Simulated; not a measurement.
Values are calculated unless marked as measured or tabulated.
Species: No2+. Configuration: [Xe] 4f14 5d10 5f14 6s1 6p6 6d1 (not the ground configuration).

Level of theory: scalar-relativistic Kohn-Sham, AM05, spin-unpolarised, spherical densities, finite nucleus; Fermi nuclear charge, rms radius 5.9 fm (estimated from 0.836 A^(1/3) + 0.57 fm) (a radial shooting solver on a logarithmic mesh with Libxc functionals).

Energy parts (eV):
| part | energy |
|---|---|
| total | -993816.41 |
| kinetic | 1227698.30 |
| electron-nucleus | -2569317.21 |
| Hartree | 362899.27 |
| exchange-correlation | -15096.77 |

Orbitals (lengths in bohr, moments of r in powers of bohr; r(max) is where P^2 peaks):
| orbital | occ. | eigenvalue (eV) | <1/r> | <r^4> | <r> | r(max) |
|---|---|---|---|---|---|---|
| 1s | 2 | -149857.8 | 149.7 | 1.108e-07 | 0.01162 | 0.006639 |
| 2s | 2 | -29214.62 | 35.37 | 0.00001434 | 0.04872 | 0.04087 |
| 2p | 6 | -23269.93 | 27.62 | 0.00001474 | 0.04693 | 0.03614 |
| 3s | 2 | -7621.846 | 12.88 | 0.0005048 | 0.1262 | 0.1166 |
| 3p | 6 | -6009.273 | 10.74 | 0.0006595 | 0.1329 | 0.1222 |
| 3d | 10 | -4827.113 | 9.831 | 0.0005179 | 0.1216 | 0.1004 |
| 4s | 2 | -2063.703 | 5.649 | 0.009705 | 0.2704 | 0.2586 |
| 4p | 6 | -1539.280 | 4.811 | 0.01434 | 0.2961 | 0.2817 |
| 4d | 10 | -1088.986 | 4.336 | 0.01754 | 0.3058 | 0.2841 |
| 4f | 14 | -639.1063 | 3.996 | 0.01739 | 0.2946 | 0.2419 |
| 5s | 2 | -491.7553 | 2.632 | 0.1542 | 0.5454 | 0.5234 |
| 5p | 6 | -322.0698 | 2.220 | 0.2665 | 0.6211 | 0.5883 |
| 5d | 10 | -166.3179 | 1.866 | 0.5087 | 0.7158 | 0.6545 |
| 5f | 14 | -25.3041 | 1.303 | 3.462 | 1.023 | 0.7839 |
| 6s | 1 | -83.1360 | 1.112 | 3.699 | 1.197 | 1.093 |
| 6p | 6 | -44.1533 | 0.8481 | 10.30 | 1.523 | 1.339 |
| 6d | 1 | -14.5705 | 0.5121 | 85.74 | 2.468 | 1.969 |
| 7s | 0 | -17.1402 | 0.4109 | 158.2 | 3.053 | 2.714 |
| 7p | 0 | -10.8020 | 0.3023 | 520.7 | 4.114 | 3.678 |

The highest occupied level is 6d at -14.570 eV. The configuration is held as typed, so some empty levels lie below it. Summed over all electrons, <r^2> = 54.92 bohr^2, which gives a Langevin (diamagnetic) susceptibility term of -43.5 x 10^-6 cm^3/mol. The electron density at the nucleus is 1.631e+07 e/bohr^3 (large components only).

Run time: the calculation behind this took 0.26 s of wall time on one thread (processor not recorded).
